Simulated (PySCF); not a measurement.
## ²⁹Si chemical shifts

PySCF calculation with GFN2-xTB structure and NMR shieldings at PBE0/pcSseg-1/GIAO; single conformer, non-relativistic Hamiltonian, equivalent nuclei averaged, no solvent model.

Shieldings were converted by a linear fit to measured shifts: ²⁹Si: δ = 279.94 − 0.822σ (rms 8.9 ppm, 72 shifts, 25.8 ppm with the 6 outliers that the fit left out vs TMS, solution or neat liquid). Occasional misses reach two or three times the rms, and more in compound classes unlike the fitted ones.

Question: Give the ²⁹Si shifts of `O=Cc1cn([SiH3])nn1`, `C#CC1C[SiH2]C1`.

Answer: 
```
          compound                                       environment  δ (ppm)
O=Cc1cn([SiH3])nn1                          silicon bonded to N, 3 H    -46.0
    C#CC1C[SiH2]C1  silicon bonded to 2 C, 2 H, in a 4-membered ring    -41.5
```

Question: Order these by ²⁹Si shift, lowest first.
A. CC[C@@H](CF)[SiH2]P
B. C#Cc1ncn([Si](C)(C)C)n1
C. F[C@@H]1CC=C1[SiH2]S
D. C#C[C@]1(C)C[SiH2]1

Answer: D (-108.5 ppm, silicon bonded to 2 C, 2 H, in a 3-membered ring), C (-48.7 ppm, silicon bonded to C, S, 2 H), A (-40.6 ppm, silicon bonded to C, P, 2 H), B (3.9 ppm, silicon bonded to 3 C, N).

Time and hardware: 6 timed runs behind this (PBE0/pcSseg-1 NMR shielding; inputs of 13 to 22 atoms) took 21 to 54 s of wall time each (median 39 s), on one thread of Arm Neoverse N1 or Arm Neoverse V2 (where recorded). Some hosts were shared, so the times are rough.
